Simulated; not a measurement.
The numbers below are computed, except where a source is named.
Ionisation ladder of holmium, from Ho I to Ho XIII. Each ion is in the ground configuration listed by NIST, and IE = E(next ion) - E(this ion). Code: a radial shooting solver on a logarithmic mesh with Libxc functionals. Model: scalar-relativistic Kohn-Sham, PBE, spin-unpolarised, spherical densities, finite nucleus; Fermi nuclear charge, rms radius 5.2022 fm.

| species | configuration | E (hartree) | IE, Delta-SCF (eV) | -e(HOMO) (eV) | HOMO | <r> HOMO (bohr) | IE, NIST (eV) | kind | error (eV) |
|---|---|---|---|---|---|---|---|---|---|
| Ho I | [Xe] 4f11 6s2 | -12615.1613 | 6.308 | 3.148 | 4f | 0.856 | 6.022 | exp. | +0.287 |
| Ho II | [Xe] 4f11 6s1 | -12614.9295 | 11.809 | 8.950 | 6s | 3.67 | 11.78 | semi-emp. | +0.028 |
| Ho III | [Xe] 4f11 | -12614.4955 | 25.963 | 17.280 | 4f | 0.843 | 22.79 | semi-emp. | +3.173 |
| Ho IV | [Xe] 4f10 | -12613.5414 | 45.206 | 35.091 | 4f | 0.785 | 42.5 | semi-emp. | +2.686 |
| Ho V | [Xe] 4f9 | -12611.8801 | 77.964 | 55.643 | 4f | 0.744 | - |  | - |
| Ho VI | [Kr] 4d10 4f9 5s2 5p5 | -12609.0150 | 93.483 | 72.594 | 4f | 0.733 | 95 | theory | -1.517 |
| Ho VII | [Kr] 4d10 4f9 5s2 5p4 | -12605.5795 | 109.50 | 90.295 | 4f | 0.724 | 112 | theory | -2.5 |
| Ho VIII | [Kr] 4d10 4f9 5s2 5p3 | -12601.5554 | 134.53 | 108.69 | 4f | 0.714 | 129 | theory | +5.5 |
| Ho IX | [Kr] 4d10 4f10 5s2 5p1 | -12596.6114 | 134.28 | 121.42 | 4f | 0.724 | 155 | theory | -20.7 |
| Ho X | [Kr] 4d10 4f9 5s2 5p1 | -12591.6765 | 160.10 | 147.40 | 4f | 0.696 | 173 | theory | -12.9 |
| Ho XI | [Kr] 4d10 4f9 5s2 | -12585.7931 | 181.84 | 167.66 | 4f | 0.688 | 197 | theory | -15.2 |
| Ho XII | [Kr] 4d10 4f8 5s2 | -12579.1104 | 211.26 | 196.27 | 4f | 0.665 | 229 | theory | -17.7 |
| Ho XIII | [Kr] 4d10 4f7 5s2 | -12571.3466 | 242.24 | 226.49 | 4f | 0.644 | 263 | theory | -20.8 |

Reference values: NIST Atomic Spectra Database (exp. = measured, semi-emp. = semi-empirical, theory = theoretical value adopted there). Errors are taken from the NIST values before rounding. The ionisation energy per charge of the ion left behind rises most, in proportion, at Ho III ([Xe] 4f11), from 5.904 to 8.654 eV. Against the entries that are not theoretical the mean signed error is +6.3 % and the largest +13.9 %. Spin polarisation and multiplet splitting are left out, so open shells lie too high by an amount that depends on their filling. Spin-orbit splitting is averaged out at the scalar-relativistic level. Where the value falls from one ion to the next, the NIST configurations are not the lowest of this model.

Beside tabulated values, note that spin-unpolarised runs miss the spin-polarisation part of the exchange energy of open shells. No tabulated value is given for the 4+ ions of Nd, Pm and Eu to Yb, where it belongs to another shell than the one emptied here.

Time and hardware: 14 timed runs behind this took 0.15 to 5.4 s of wall time each (median 0.17 s), on one thread (processor not recorded).
